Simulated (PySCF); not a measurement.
Cards and structures have been mixed up. Pair them.

Structures:
1. `[CH3][GeH2][NH2]`
2. `[SiH]1(CCOCC1)B(Cl)Cl`
3. `C[O][AlH2-][N+](C)(C)C`
4. `[GeH3][SiH2][GeH3]`
5. `[O+]#[C-]->[Pt](<-[C-]#[S+])(<-[C-]#[S+])<-[C-]#[S+]`

Card P (geometry PBE0-D3(BJ)/def2-SVP):
- Rotational constants A, B, C: 0.557, 0.548, 0.439 GHz
- Static isotropic polarisability (wB97X-D/def2-SVPD): 180.4 au
- Lowest singlet excitation (TDDFT wB97X-D/def2-SVPD): 3.43 eV (361 nm, f = 0.001)
- Lowest triplet excitation (Tamm–Dancoff) (TDA wB97X-D/def2-SVPD): 3.00 eV
- Vertical ionisation energy (ΔSCF wB97X-D/def2-SVPD): 8.28 eV

Card Q (geometry PBE0-D3(BJ)/def2-SVP):
- Rotational constants A, B, C: 12.993, 5.920, 4.456 GHz
- Dipole moment (PBE0-D3(BJ)/def2-SVP): 0.93 D

Card R (geometry PBE0-D3(BJ)/def2-SVP):
* Rotational constants A, B, C: 7.636, 0.820, 0.761 GHz
* Static isotropic polarisability (CAM-B3LYP/def2-SVPD): 100.0 au
* Isotropic shieldings of nuclei other than C and H, by class (GIAO B3LYP/pcSseg-1 (pcSseg-2 on Ge)): 433 (1 Si), 1627 (2 Ge) ppm
* HOMO energy (CAM-B3LYP/def2-SVPD): -9.14 eV
* Lowest singlet excitation (TDDFT CAM-B3LYP/def2-SVPD): 6.90 eV (180 nm, f = 0.304)
* Core binding energies (ΔSCF SCAN, pcX-2 on the ionised atom, pcseg-1 elsewhere, spin-free X2C, 2p3/2 from a spin–orbit splitting computed afterwards within the 2p shell): Si2p3/2 106.4, Si1s 1846.1 eV
* Dipole moment (CAM-B3LYP/def2-SVPD): 0.16 D

Card S (geometry PBE0-D3(BJ)/def2-SVP):
- Rotational constants A, B, C: 1.777, 0.501, 0.474 GHz
- Static isotropic polarisability (B3LYP/def2-SVPD): 120.0 au
- HOMO energy (B3LYP/def2-SVPD): -7.22 eV
- Lowest triplet excitation (Tamm–Dancoff) (TDA B3LYP/def2-SVPD): 3.55 eV
- Dipole moment (B3LYP/def2-SVPD): 0.95 D

Card T (geometry PBE0-D3(BJ)/def2-SVP):
- Rotational constants A, B, C: 3.518, 1.272, 1.186 GHz
- Static isotropic polarisability (B3LYP/def2-SVPD): 93.2 au
- Lowest singlet excitation (TDDFT B3LYP/def2-SVPD): 5.92 eV (210 nm, f = 0.012)
- Dipole moment (B3LYP/def2-SVPD): 4.29 D
- Lowest triplet excitation (Tamm–Dancoff) (TDA B3LYP/def2-SVPD): 5.77 eV
- HOMO energy (B3LYP/def2-SVPD): -6.55 eV

Each SMILES stands for a single optimised conformer of the isolated species (atoms past krypton carry core potentials, spin–orbit coupling is left out). Electronic properties by PySCF. NMR classes are plain means over equivalent atoms (diastereotopic ones count apart unless rotation or inversion swaps them), as if these changed places fast.

Q: Which card belongs to which structure?

A: P = 5, Q = 1, R = 4, S = 2, T = 3. What ties each card to its structure:
- 1 (card Q), CH7GeN, monoisotopic mass 107.0 u, 3 heavy atoms: an asymmetric top with C = 4.456 GHz, the highest such constant on the cards; dipole 0.93 D.
- 2 (card S), C4H9BCl2OSi, monoisotopic mass 182.0 u, 9 heavy atoms: an asymmetric top with C = 0.474 GHz; polarisability 120.0 au for 94 electrons; dipole 0.95 D.
- 3 (card T), C4H14AlNO, monoisotopic mass 119.1 u, 7 heavy atoms: an asymmetric top with C = 1.186 GHz; polarisability 93.2 au for 66 electrons; dipole 4.29 D.
- 4 (card R), Ge2H8Si, monoisotopic mass 183.9 u, 3 heavy atoms: core lines of Si; an asymmetric top with C = 0.761 GHz; polarisability 100.0 au for 86 electrons; dipole 0.16 D.
- 5 (card P), C4OPtS3, monoisotopic mass 354.9 u, 9 heavy atoms: a nearly oblate symmetric top with C = 0.439 GHz, the lowest such constant on the cards; polarisability 180.4 au for 158 electrons.

Cost: 11 timed runs behind this (inputs of 9 to 21 atoms) needed 8.8 s to 18 min of wall time each (median 4.3 min), on one thread of various Arm Neoverse and Intel Xeon processors. Among them: B3LYP/pcSseg-1 Ge:pcSseg-2 NMR shielding (11 atoms), 19 s; TDDFT CAM-B3LYP/def2-SVPD (11 atoms), 32 s; PBE0-D3(BJ)/def2-SVP geometry optimisation (5 runs, 9 to 21 atoms), 32 s to 11 min each; TDDFT B3LYP/def2-SVPD (2 runs, 18 to 21 atoms), 11 to 17 min each; TDDFT wB97X-D/def2-SVPD (9 atoms), 18 min. This isn't a like-for-like benchmark. The hosts were shared with other jobs, which can slow a run.
